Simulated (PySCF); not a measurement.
## How methods differ on the excitation energy of Rn²⁺

Rn²⁺ [Xe] 4f14 5d10 6s2 6p4 (3P) → Rn²⁺ [Xe] 4f14 5d10 6s1 6p4 6d1 (high-spin determinant), as a difference of total energies. Computed with PySCF 2.14 in x2c-TZVPPall with one added diffuse shell each of s, p, d, f type (12s8p7d4f, 99 functions), with the spin-free X2C one-electron Hamiltonian (Gaussian nucleus). Correlated levels: valence: [Xe] 4f14 5d10 frozen; valence and next inner shell: [Kr] 4d10 4f14 frozen. The calculations carry no spin-orbit coupling.

```csv
method,excitation energy (eV)
UHF,27.526
LDA,28.802
PBE,28.266
PBE0,28.319
r2SCAN,28.359
M06,28.066
B97-3,28.522
M06-L,28.088
MP2 (valence),27.599
SCS-MP2 (valence),27.679
MP2 (valence and next inner shell),28.217
SCS-MP2 (valence and next inner shell),28.127
```

**Question.** How much does correlation contribute at MP2 (valence and next inner shell)?

**Answer.** 28.217 − (27.526) = 0.691 eV, measured against UHF.

Spin-orbit coupling is strong in these open shells (close to jj coupling). The scalar numbers leave it out and a first-order estimate fails, so it can dominate the gap to the real levels.

The promoted electron is Rydberg-like, and one or two diffuse shells describe it only roughly, which tends to raise the upper state.

One determinant can mix LS terms or lose the atom's symmetry, so its energy needn't be that of a pure term.
